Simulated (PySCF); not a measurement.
# Substituent effects on chemical shifts

Parent skeleton `[CH3:1][CH:2]=[CH:3][CH3:4]`; one hydrogen on atom 1 is replaced by X. Hydrogens on one atom are averaged.

[PySCF 2.14.0 with density-fitted response routines: geometry: GFN2-xTB; PBE0/pcSseg-1 with gauge-including orbitals; a single conformation; no solvent model; averaged over atoms made equivalent by symmetry, fast rotation or ring inversion; non-relativistic]

Shifts are taken against calculated references (same method and geometry level): 13C (186.93 ppm), 1H (31.72 ppm) against TMS.

Parent (X = H): C1 15.4, C2 131.8, C3 131.8, C4 15.4, H(C1) 1.80, H(C2) 5.73, H(C3) 5.73, H(C4) 1.80 ppm. Effects are Δδ = δ(X) − δ(H), positive for deshielding.

Q: Order these by the shift of H(C1), most shielded first.
A. X = OiPr
B. X = CH2NH2
C. X = SO3H

A: B (+0.19 ppm), C (+1.89 ppm), A (+2.27 ppm).

Q: Order these by the shift of H(C3), most shielded first.
A. X = OiPr
B. X = CH2NH2
C. X = SO3H

A: B (+0.04 ppm), A (+0.16 ppm), C (+0.51 ppm).

Run times: 4 timed runs behind this (PBE0/pcSseg-1 NMR shielding; inputs of 12 to 22 atoms) took 6 to 76 s of wall time each, on one thread of Arm Neoverse N1 (where recorded). Some hosts were shared with other jobs.
